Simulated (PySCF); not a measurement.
Isomers of C4H10N2OSi2, mass 158.033 u with the commonest isotopes. Theory: PySCF, PBE0-D3(BJ)/def2-SVP geometry optimisation, gas phase. One conformer each, none proved a minimum here; rigid rotors.

Task: Order these by rotational constant A, largest first.
A. `[CH3:1][c:2]1[cH:3][n:4][cH:5][n:6]1[SiH2:7][O:8][SiH3:9]` with C5–N6–Si7–O8 -1°
B. `[CH:1]#[C:2][Si:3]1([O:4][CH2:5][CH3:6])[NH:7][SiH2:8][NH:9]1` with C2–Si3–O4–C5 20°, Si3–O4–C5–C6 78°
C. `[CH3:1][O:2][Si@@H:3]1[CH2:4][C@H:5]([C:6]#[N:7])[SiH2:8][NH:9]1` with C1–O2–Si3–C4 -100°, O2–Si3–C4–C5 -141°, Si3–C4–C5–C6 162°, C4–C5–Si8–N9 -32°, C5–Si8–N9–Si3 16°
D. `[N:1]#[C:2][CH2:3][O:4][Si@H:5]1[CH2:6][CH2:7][SiH2:8][NH:9]1` with C2–C3–O4–Si5 -135°, C3–O4–Si5–C6 160°, O4–Si5–C6–C7 139°, Si5–C6–C7–Si8 -30°, C6–C7–Si8–N9 28°, C7–Si8–N9–Si5 -15°

Result: D (3389 MHz), A (2358 MHz), C (2284 MHz), B (1816 MHz).

Task: Order these by out-of-plane moment Σ m c² = (Ia + Ib − Ic)/2, largest first.
A. `[CH:1]#[C:2][Si:3]1([O:4][CH2:5][CH3:6])[NH:7][SiH2:8][NH:9]1` with C2–Si3–O4–C5 20°, Si3–O4–C5–C6 78°
B. `[CH3:1][O:2][Si@@H:3]1[CH2:4][C@H:5]([C:6]#[N:7])[SiH2:8][NH:9]1` with C1–O2–Si3–C4 -100°, O2–Si3–C4–C5 -141°, Si3–C4–C5–C6 162°, C4–C5–Si8–N9 -32°, C5–Si8–N9–Si3 16°
C. `[N:1]#[C:2][CH2:3][O:4][Si@H:5]1[CH2:6][CH2:7][SiH2:8][NH:9]1` with C2–C3–O4–Si5 -135°, C3–O4–Si5–C6 160°, O4–Si5–C6–C7 139°, Si5–C6–C7–Si8 -30°, C6–C7–Si8–N9 28°, C7–Si8–N9–Si5 -15°
D. `[CH3:1][c:2]1[cH:3][n:4][cH:5][n:6]1[SiH2:7][O:8][SiH3:9]` with C5–N6–Si7–O8 -1°

Result: A (76.49 u·Å²), B (34.71 u·Å²), C (33.06 u·Å²), D (7.61 u·Å²).

Task: Order these by rotational constant C, smallest first.
A. `[CH3:1][O:2][Si@@H:3]1[CH2:4][C@H:5]([C:6]#[N:7])[SiH2:8][NH:9]1` with C1–O2–Si3–C4 -100°, O2–Si3–C4–C5 -141°, Si3–C4–C5–C6 162°, C4–C5–Si8–N9 -32°, C5–Si8–N9–Si3 16°
B. `[CH3:1][c:2]1[cH:3][n:4][cH:5][n:6]1[SiH2:7][O:8][SiH3:9]` with C5–N6–Si7–O8 -1°
C. `[CH:1]#[C:2][Si:3]1([O:4][CH2:5][CH3:6])[NH:7][SiH2:8][NH:9]1` with C2–Si3–O4–C5 20°, Si3–O4–C5–C6 78°
D. `[N:1]#[C:2][CH2:3][O:4][Si@H:5]1[CH2:6][CH2:7][SiH2:8][NH:9]1` with C2–C3–O4–Si5 -135°, C3–O4–Si5–C6 160°, O4–Si5–C6–C7 139°, Si5–C6–C7–Si8 -30°, C6–C7–Si8–N9 28°, C7–Si8–N9–Si5 -15°

Result: D (477.0 MHz), B (539.0 MHz), A (560.3 MHz), C (690.0 MHz).

```json
{"SMILES": "CO[Si@@H]1C[C@H](C#N)[SiH2]N1", "point group": "C1", "Ia (u·Å²)": "221.31", "Ib (u·Å²)": "750.08", "Ic (u·Å²)": "901.98", "κ": "-0.87", "μa (D)": "4.55", "μb (D)": "1.67", "μc (D)": "1.71"}
{"SMILES": "N#CCO[Si@H]1CC[SiH2]N1", "point group": "C1", "Ia (u·Å²)": "149.13", "Ib (u·Å²)": "976.48", "Ic (u·Å²)": "1059.48", "κ": "-0.97", "μa (D)": "3.41", "μb (D)": "2.16", "μc (D)": "1.32"}
{"SMILES": "Cc1cncn1[SiH2]O[SiH3]", "point group": "near Cs", "Ia (u·Å²)": "214.33", "Ib (u·Å²)": "738.53", "Ic (u·Å²)": "937.64", "κ": "-0.84", "μa (D)": "1.55", "μb (D)": "3.12", "μc (D)": "0.02"}
{"SMILES": "C#C[Si]1(OCC)N[SiH2]N1", "point group": "C1", "Ia (u·Å²)": "278.22", "Ib (u·Å²)": "607.24", "Ic (u·Å²)": "732.48", "κ": "-0.75", "μa (D)": "1.10", "μb (D)": "0.83", "μc (D)": "0.41"}
```

Run times: 4 timed runs behind this (PBE0-D3(BJ)/def2-SVP geometry optimisation; inputs of 19 atoms) took 2 to 9 min of wall time each, on one thread of various Arm Neoverse processors. The hosts were shared with other jobs, which can slow a run.
